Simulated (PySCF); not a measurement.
Job file and geometry (Å, from GFN2-xTB) of an NMR shielding run on SMILES [SiH3][Se]C[SiH]([SiH3])[SiH3], CH12SeSi4, PySCF, GIAO PBE0/pcSseg-1 NMR shielding, non-relativistic, gas phase; density fitting, a coarse starting grid and PySCF grid level 2 are the driver's defaults:

```
$ OMP_NUM_THREADS=1 python probes_run.py task.json out

{"job": {"kind": "nmr", "xc": "PBE0", "basis": "pcSseg-1"}, "charge": 0, "multiplicity": 1}
Si    -3.116247    -0.772146    -0.751340
Se    -1.973054    -0.447467     1.175689
C     -0.161822    -1.002110     0.609235
Si     0.681804     0.178496    -0.647276
Si     2.800620    -0.704177    -1.023990
Si     0.477577     2.371515     0.105261
H     -2.590843    -1.978084    -1.386264
H     -4.502616    -0.933503    -0.336836
H     -2.957689     0.381659    -1.635885
H      0.406313    -1.052551     1.539313
H     -0.258054    -2.018527     0.225716
H     -0.132286    -0.003086    -1.874195
H      2.831342    -1.873105    -1.907291
H      3.479646    -1.112966     0.208991
H      3.644475     0.313602    -1.652832
H      0.566825     2.468589     1.562887
H     -0.774369     3.017181    -0.296401
H      1.569618     3.172996    -0.455958
```

Task: Write the output of this run.

Result: 
```
coarse grid: 67824 points
cycle   1  E = -3603.6918994937  dE = -1.058e+00  |g| = 6.860e-01  |ddm| = 3.897e+00
cycle   2  E = -3603.6973884720  dE = -5.489e-03  |g| = 4.083e-01  |ddm| = 5.477e-01
cycle   3  E = -3603.7120159565  dE = -1.463e-02  |g| = 1.441e-01  |ddm| = 3.794e-01
cycle   4  E = -3603.7168857883  dE = -4.870e-03  |g| = 4.204e-02  |ddm| = 1.682e-01
cycle   5  E = -3603.7173523054  dE = -4.665e-04  |g| = 4.712e-03  |ddm| = 4.769e-02
cycle   6  E = -3603.7173596148  dE = -7.309e-06  |g| = 1.478e-03  |ddm| = 9.362e-03
final grid: 136456 points
cycle   7  E = -3603.7173733562  dE =  3.424e-08  |g| = 1.602e-03  |ddm| = 4.537e-03
cycle   8  E = -3603.7173731431  dE =  2.131e-07  |g| = 1.848e-03  |ddm| = 4.692e-03
cycle   9  E = -3603.7173740460  dE = -9.029e-07  |g| = 1.101e-04  |ddm| = 2.519e-03
cycle  10  E = -3603.7173740493  dE = -3.346e-09  |g| = 1.454e-05  |ddm| = 1.668e-04
cycle  11  E = -3603.7173740494  dE = -5.639e-11  |g| = 7.286e-06  |ddm| = 2.853e-05
converged SCF energy = -3603.7173740494

GIAO shielding tensors (ppm)
atom      isotropic    diamagn.    paramagn.     s11        s22        s33       span
  0 Si     407.343     879.942    -472.600    364.461    399.346    458.221     93.760
  1 Se    2025.904    3001.501    -975.597   1677.256   1775.888   2624.570    947.314
  2 C      175.199     254.017     -78.819    160.845    170.244    194.508     33.663
  3 Si     425.893     882.121    -456.228    366.691    434.625    476.363    109.672
  4 Si     464.575     880.160    -415.585    444.510    464.484    484.732     40.222
  5 Si     464.308     880.339    -416.031    450.023    465.014    477.888     27.865
  6 H       27.141      29.602      -2.461     23.516     24.871     33.035      9.519
  7 H       27.117      28.515      -1.398     22.884     24.405     34.062     11.178
  8 H       26.818      29.532      -2.715     22.078     25.770     32.604     10.527
  9 H       30.207      32.698      -2.492     23.094     29.274     38.251     15.157
 10 H       29.734      32.857      -3.123     21.988     29.814     37.401     15.414
 11 H       27.420      31.788      -4.368     23.424     27.788     31.048      7.624
 12 H       28.166      28.945      -0.779     24.375     26.047     34.076      9.701
 13 H       28.343      29.165      -0.822     24.756     26.637     33.636      8.881
 14 H       28.302      28.855      -0.553     24.312     26.204     34.389     10.077
 15 H       28.142      29.515      -1.373     24.382     26.757     33.286      8.904
 16 H       27.837      29.239      -1.402     23.727     26.844     32.939      9.211
 17 H       28.350      29.256      -0.906     24.442     26.037     34.570     10.129
```

Relativistic effects, spin–orbit coupling among them, are left out; they matter for Se and for the light atoms bonded to it.

Size and cost of the density-fitted run: 214 basis functions, 59 s wall time on 1 thread of an Arm Neoverse V2, shared host; peak memory 1.1 GiB.
